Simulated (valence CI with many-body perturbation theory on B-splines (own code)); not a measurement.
# Which ion has this spectrum?

A relativistic CI+MBPT calculation for an atom or ion with 49 electrons gives these levels (cm⁻¹):

| J | Parity | E | g |
| --- | --- | --- | --- |
| 9/2 | odd | 0 | 0.82 |
| 3/2 | odd | 81247 | 0.81 |
| 5/2 | odd | 134901 | 0.82 |
| 11/2 | odd | 324701 | 0.98 |
| 9/2 | odd | 364877 | 0.98 |
| 13/2 | odd | 396093 | 0.99 |
| 5/2 | odd | 397725 | 1.00 |
| 3/2 | odd | 400965 | 1.23 |
| 7/2 | odd | 401091 | 0.98 |
| 15/2 | odd | 432101 | 1.00 |
| 7/2 | odd | 440550 | 1.06 |
| 5/2 | odd | 461026 | 1.07 |
| 1/2 | odd | 461575 | 0.21 |
| 3/2 | odd | 462381 | 1.03 |

The energies are calculated, and their last digits are not significant.

(1) Which is it?
A. Ds61+
B. Hs59+
C. Cn63+
D. Rg62+

## Answers

(1) D. Rg62+, ground level (4f5/2^3) J=9/2.

The run behind this took 42 s on one thread of Intel Xeon at 2.3 GHz. The host was shared with other jobs.
